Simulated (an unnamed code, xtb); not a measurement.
PBE against PBE0 for H6S2Si2 (SMILES [SiH3]SS[SiH3]), multiplicity 1. Each level is taken at its own relaxed geometries (xtb for GFN2-xTB; the unnamed code for the rest; where no basis is named, def2-TZVP; DFT functionals carry a dispersion term only where D3 is named).

The structure compared is the lowest at PBE0 among those that both levels reach and that pass the checks made (modes over 15 cm⁻¹, clear bonding, no singlet with degenerate open orbitals and, where defined, T1 under 0.022 for singlets or 0.03 for open shells and <S²> within 0.1 of the pure value). Its geometry at PBE0:

```xyz
10

Si     2.0442    -0.2835    -0.1262
S      0.5676     0.4143    -1.5152
S     -0.5181     1.5784    -0.1732
Si    -2.0478     0.1371     0.2503
H      2.7951     0.8626     0.4406
H      2.9494    -1.1576    -0.9169
H      1.4008    -1.0539     0.9661
H     -2.7789    -0.2124    -0.9915
H     -2.9583     0.7997     1.2201
H     -1.4539    -1.0848     0.8459
```
Charge 0, spin multiplicity 1.

At PBE another end (H4S2Si2 + H2, closest contact S···H 3.28 Å; C1) lies 26.7 kcal/mol lower; it is left out because it fails a check (a mode under 15 cm⁻¹).

| quantity | GFN2-xTB | PBE | PBE0 | PBE − PBE0 |
|---|---|---|---|---|
| lost Si–H, Si–H, S–S; formed Si–S, S–H, S–H (bonds: 2 H–S, 4 H–Si, 3 S–Si) (C1) above [SiH3]SS[SiH3] (C2) (kcal/mol) | - | 17.8 | 19.8 | -2.0 |
| mean Si–H bond (Å) | 1.455 | 1.494 | 1.484 | +0.010 |
| mean S–S bond (Å) | 2.070 | 2.105 | 2.082 | +0.023 |
| mean S–Si bond (Å) | 2.157 | 2.159 | 2.144 | +0.015 |
| highest mode (cm⁻¹) | 2366 | 2182 | 2248 | -65 |
| harmonic zero-point energy (kcal/mol) | 32.47 | 32.61 | 33.77 | -1.16 |

A dash: that level gave no like point that passes the checks.

Energy differences are electronic, without zero-point terms. The ab initio and DFT runs are restricted. Only some starts were tried; other isomers or loose complexes may lie lower. Modes are matched by rank, not by symmetry. 

PBE0 is itself an approximate functional, so these are differences between two approximations. Differences are taken before rounding.
Bonds are judged by distance (1.2 times the sum of covalent radii, 1.32 for bridging hydrogen, 1.5 where pieces are held stiffly; atoms across a flat four-ring of two O, N, S or halogen bridges, and doubly bridged s-block atoms, are not joined).
